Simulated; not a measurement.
C₂H₇ClSi⁻, that is SiHMe2Cl with one electron more. The state is a doublet with charge -1. Geometry r2SCAN-D4/def2-SVP, that of the neutral singlet; atoms count from 1.

| atom | x (Å) | y (Å) | z (Å) |
| --- | --- | --- | --- |
| Si1 | -0.3079 | -0.0536 | -0.6133 |
| H2 | -1.2855 | -1.0217 | -1.1912 |
| C3 | 1.2900 | -0.9139 | -0.1726 |
| H4 | 1.7427 | -1.3879 | -1.0573 |
| H5 | 1.1107 | -1.6973 | 0.5827 |
| H6 | 2.0172 | -0.1968 | 0.2408 |
| C7 | -1.0504 | 0.8402 | 0.8486 |
| H8 | -1.9727 | 1.3700 | 0.5642 |
| H9 | -0.3415 | 1.5805 | 1.2527 |
| H10 | -1.2984 | 0.1262 | 1.6518 |
| Cl11 | 0.0958 | 1.3543 | -2.1063 |

The highest occupied level of the charge -1 doublet lies above zero (up to 1.94 eV). By energy differences it is unbound by 1.01 eV (vertical, to the charge 0 singlet, at PBE0-D4/def2-TZVPD) and held by the finite basis.

(1) Estimate the Mulliken populations from the PBE0/def2-TZVPD orbitals of the program.

(2) Where does the spin sit?

(3) And the Mayer bond orders between bonded heavy atoms (over 0.3)?

Results:

(1) 
| atom | charge (e) | spin (α − β) |
| --- | --- | --- |
| Si1 | -1.71 | 1.96 |
| H2 | -0.15 | 0.12 |
| C3 | -1.12 | 0.53 |
| H4 | 0.32 | -0.13 |
| H5 | 0.48 | -0.23 |
| H6 | 0.43 | -0.23 |
| C7 | -1.12 | 0.54 |
| H8 | 0.32 | -0.13 |
| H9 | 0.44 | -0.23 |
| H10 | 0.47 | -0.22 |
| Cl11 | 0.63 | -0.97 |
Mulliken values and Mayer orders depend strongly on the basis. With diffuse functions, as here, like atoms can get unlike values, and bond orders can come out too low or too high.

(2) Summed by element: Si 1.96, H -1.05, C 1.07, Cl -0.97, of 1 unpaired in all. Largest on single atoms: Si1 1.96, Cl11 -0.97, C7 0.54.

(3) Si1–C3 3.12 (1.87 Å); Si1–C7 3.15 (1.87 Å). Values over 0.3 also appear between atoms too far apart for a bond (C3–C7 0.50 at 3.10 Å); they arise where an orbital or an unpaired electron spreads over both atoms.
